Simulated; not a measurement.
Reactions of `O[SiH](F)C[SiH3]`.

Gas-phase electronic energies from the program, PBE0-D4/def2-TZVP geometries. CCSD(T)/CBS is the MP2 limit (def2-TZVPP, def2-QZVPP) plus CCSD(T) − MP2 in def2-TZVPP, frozen cores. This one scheme is used for every species. DFT in def2-TZVPP. def2 core potentials past Kr. For In outer-core shells are correlated without core-valence functions, which leaves a few kJ/mol of doubt a bond. Each species was taken in one conformer, which may not be the lowest.

```csv
reaction,PBE0-D4 (kJ/mol),CCSD/CBS(def2) (kJ/mol),B2PLYP (kJ/mol),PBE-D4 (kJ/mol),CCSD(T)/CBS(def2) (kJ/mol)
`O[SiH](F)C[SiH3]` + `N=[CH][AlH2]` → `N=[CH][AlH][CH2][SiH3]` + `O[SiH2]F`,-3,-2,-5,-5,-3
`O[SiH](F)C[SiH3]` + `[Cl][InH2]` → `[SiH3][InH2]` + `O[SiH](F)CCl`,174,186,183,166,184
`O[SiH](F)C[SiH3]` + H₂ → `F[SiH2]C[SiH3]` + H₂O,90,91,95,91,94
`O[SiH](F)C[SiH3]` + `FCS` → `FCSC[SiH3]` + `O[SiH2]F`,63,63,62,60,62
`O[SiH](F)C[SiH3]` + NH₃ → `N[SiH](O)F` + `C[SiH3]`,-59,-64,-68,-56,-62
`O[SiH](F)C[SiH3]` → `FC([SiH3])O[SiH3]`,334,349,336,322,348
```

Largest T1 diagnostic: 0.014, for `[SiH3][InH2]`.

Wall-clock times of runs on species here: PBE0-D4/def2-TZVP vibrational analysis (11 runs), 0.15 s to 2 min each. They ran on 2 to 4 threads of various AMD EPYC and Arm Neoverse processors (where recorded). Some shared hosts; development build.
